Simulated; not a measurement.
Species: Rf XIII. Configuration: [Rn] 5f6 (the NIST ground configuration).

All-electron calculation, Dirac Kohn-Sham, relativistic LDA (MacDonald-Vosko exchange, VWN5 correlation), spin-unpolarised, spherical densities, finite nucleus; open shells fill j = l - 1/2 first; Fermi nuclear charge, rms radius 5.95 fm (estimated from 0.836 A^(1/3) + 0.57 fm). Program: a radial shooting solver on a logarithmic mesh with Libxc functionals.

Energy parts (eV):
part                       energy
total                 -1048774.74
kinetic                1383713.74
electron-nucleus      -2781446.87
Hartree                 361654.82
exchange-correlation    -12696.44

Orbitals (lengths in bohr, moments of r in powers of bohr; <r^-3> diverges for s and p1/2; r(max) is where P^2 peaks):
orbital  occ.  eigenvalue (eV)  <r^-3>    r(max)      <r>
1s1/2       2        -156014.6       -  0.006404  0.01131
2s1/2       2        -30821.03       -   0.04002  0.04652
2p1/2       2        -29914.62       -   0.02733  0.03687
2p3/2       4        -22854.92   55020   0.03791  0.04880
3s1/2       2        -8262.147       -    0.1139   0.1220
3p1/2       2        -7834.719       -    0.1044   0.1135
3p3/2       4        -6154.135   14430    0.1251   0.1348
3d3/2       4        -5487.473    2608   0.09507   0.1153
3d5/2       6        -5172.898    1852    0.1004   0.1213
4s1/2       2        -2425.984       -    0.2519   0.2622
4p1/2       2        -2223.455       -    0.2466   0.2583
4p3/2       4        -1757.642    4082    0.2852   0.2983
4d3/2       4        -1440.054   712.0    0.2711   0.2906
4d5/2       6        -1358.809   489.2    0.2816   0.3017
4f5/2       6        -938.7432   129.9    0.2325   0.2821
4f7/2       8        -915.4833   119.4    0.2369   0.2874
5s1/2       2        -753.1784       -    0.5065   0.5237
5p1/2       2        -666.2912       -    0.5140   0.5355
5p3/2       4        -537.3442    1133    0.5877   0.6132
5d3/2       4        -408.7882   177.0    0.6129   0.6532
5d5/2       6        -388.9436   120.2    0.6344   0.6766
6s1/2       2        -277.8439       -    0.9940    1.031
6p1/2       2        -245.4532       -     1.042    1.088
5f5/2       6        -237.7418   23.74    0.6959   0.7847
5f7/2       0        -233.6016   21.66    0.7073   0.7976
6p3/2       4        -212.3467   294.3     1.186    1.232
6d3/2       0        -167.3896   42.01     1.329    1.391
6d5/2       0        -162.6596   28.99     1.371    1.430
7s1/2       0        -140.8512       -     1.842    1.840

The highest occupied level is 6p3/2 at -212.35 eV. The configuration is held as typed, so some empty levels lie below it. The density falls to 0.001 e/bohr^3 at r = 2.45 bohr. Summed over all electrons, <r^2> = 27.32 bohr^2, which gives a Langevin (diamagnetic) susceptibility term of -21.6 x 10^-6 cm^3/mol. For comparison, the ionisation energy in NIST's Atomic Spectra Database is 244 eV (theoretical). In exact Kohn-Sham theory the highest level is minus the ionisation energy, but local and semilocal functionals leave it too shallow, through self-interaction and a potential that decays too fast; potentials with the right tail come closer. The electron density at the nucleus is 1.684e+07 e/bohr^3.

Beside tabulated values, note that spin-unpolarised runs miss the spin-polarisation part of the exchange energy of open shells.

Time and hardware: the calculation behind this needed 0.17 s of wall time on one thread (processor not recorded).
